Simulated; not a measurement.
Reactions of C₃H₆S (`CC=CS`).

Computed with an electronic-structure code on PBE0-D4/def2-TZVP structures; ΔE is electronic, products minus reactants. CBS: MP2 limit from def2 TZ/QZ plus the TZ coupled-cluster correction, frozen cores. This one scheme is used for every species. Double bonds are as drawn, so ΔE can hold a change between cis and trans. DFT in def2-TZVPP. For Ge outer-core shells are correlated without core-valence functions, which leaves a few kJ/mol of doubt a bond. Scalar relativity is left out up to krypton. One conformer a species, not always the lowest.

```json
{"reaction": "`C/C=C/S` + `O[SiH3]` → `[SiH3]O/C=C\\S` + CH₄", "B2PLYP (kcal/mol)": "4.8"}
{"reaction": "`C/C=C/S` + `O[SiH2]N[SiH](O)F` → `CN([SiH2]O)[SiH](O)F` + `C=CS`", "B2PLYP (kcal/mol)": "13.7"}
{"reaction": "`C/C=C/S` + `FC#[C][GeH3]` → `[CH3][GeH2][C]#CF` + `C=CS`", "B2PLYP (kcal/mol)": "-5.6"}
{"reaction": "`C/C=C/S` + H–F → `C/C=C\\F` + H₂S", "B2PLYP (kcal/mol)": "6.1"}
{"reaction": "`C/C=C/S` + NH₃ → `N/C=C\\S` + CH₄", "B2PLYP (kcal/mol)": "-1.8"}
{"reaction": "`C/C=C/S` + `[NH2][AlH2]` → `C/C=C\\[NH][AlH2]` + H₂S", "B2PLYP (kcal/mol)": "0.7"}
```

**Question.** Give the CCSD(T)/CBS values in the same order. (An estimate is asked.)

**Answer.** Computed: 5.8, 13.0, -6.1, 8.7, -0.1, 0.9 kcal/mol.

Largest T1 diagnostic: 0.013, for `[SiH3]O/C=C\S`.

Wall times of runs on species here: PBE0-D4/def2-TZVP vibrational analysis (11 runs), 1.2 s to 2.4 min each. They ran on 2 to 4 threads of various AMD EPYC, Arm Neoverse and Intel Xeon processors (where recorded). Some shared hosts; development build.
